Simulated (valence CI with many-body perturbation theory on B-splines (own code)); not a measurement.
## Ts LXXIX: calculated level list

Calculated by configuration interaction combined with many-body perturbation theory (CI+MBPT): three valence electrons over a frozen Dirac-Fock core [Kr], radial functions for each j: 7 s, 7 p, 8 d, 6 f, 4 g, 1 h, with the one-electron correlation potential Σ1, the two-electron term Σ2, the three-electron term Σ3, Breit, model QED; selected CI, second order for the rest, scaled by the run's own slope (own B-spline code, finite nucleus).

No measured spectrum was set against this ion. As an estimate, large intervals hold to a few tenths of a per cent, small ones and those within an open d or f shell to about a per cent. Excitations out of the core, of the other parity, are not computed and may begin above about 269 eV (a cautious bound); beyond it only levels of the ground parity were kept, without lifetimes. The start configuration was taken from a lighter ion of the sequence.

Levels 1 to 16 of 16, with energies above the lowest level, (4d3/2^3) J=3/2. "Leading %" is the weight of the configuration and term that name the level; weights of strongly mixed levels are sums over their largest components and can fall short. In the jj column 3d3/2^4 stands for four electrons in 3d with j = 3/2. Lifetimes count E1, E2, E3, M1 and M2 decay at the calculated energies, and are blank where another channel may lead or the interval is too uncertain; long ones can be off by a factor of two.

```csv
No.,Configuration,Term,J,E (eV),Leading %,g,Lifetime,Second component,Leading jj
1,4d3,2D,3/2,0.00,44,0.766,,36 % 4d3 4F,4d3/2^3 (100 %)
2,4d3,4F,5/2,192.48,76,1.058,13.1 ns,21 % 4d3 2D,4d3/2^2 4d5/2 (100 %)
3,4d3,4P,3/2,196.36,38,1.139,17.0 ns,35 % 4d3 4F,4d3/2^2 4d5/2 (100 %)
4,4d3,2H,9/2,199.85,51,1.012,,40 % 4d3 2G,4d3/2^2 4d5/2 (100 %)
5,4d3,2G,7/2,200.60,51,1.021,5.16 μs,27 % 4d3 2F,4d3/2^2 4d5/2 (100 %)
6,4d3,4P,1/2,200.62,55,1.746,46.0 ns,45 % 4d3 2P,4d3/2^2 4d5/2 (100 %)
7,4d3,2D,5/2,219.13,55,1.182,244 ns,25 % 4d3 2F,4d3/2^2 4d5/2 (100 %)
8,4d3,4F,7/2,391.24,75,1.141,,23 % 4d3 2G,4d3/2 4d5/2^2 (100 %)
9,4d3,4F,9/2,395.40,46,1.120,,39 % 4d3 2H,4d3/2 4d5/2^2 (100 %)
10,4d3,4P,3/2,398.62,39,1.078,,35 % 4d3 2D,4d3/2 4d5/2^2 (100 %)
11,4d3,4P,5/2,400.86,50,1.342,,29 % 4d3 2D,4d3/2 4d5/2^2 (100 %)
12,4d3,2P,1/2,400.98,55,1.564,,45 % 4d3 4P,4d3/2 4d5/2^2 (100 %)
13,4d3,2H,11/2,402.15,100,1.076,,,4d3/2 4d5/2^2 (100 %)
14,4d3,2F,7/2,408.40,71,1.063,,26 % 4d3 2G,4d3/2 4d5/2^2 (100 %)
15,4d3,2F,5/2,409.26,48,1.055,,40 % 4d3 2D,4d3/2 4d5/2^2 (100 %)
16,4d3,2D,3/2,424.32,86,0.832,,10 % 4d3 2P,4d3/2 4d5/2^2 (100 %)
```

The ionisation energy to 4d2 3F_2 of the next ion comes out as 6446.1 eV. All 16 levels together are meant to be complete up to 269.12 eV.

The calculation behind this needed 26 s of wall time on one thread of Intel Xeon at 2.3 GHz. The host was shared, so the time is rough.
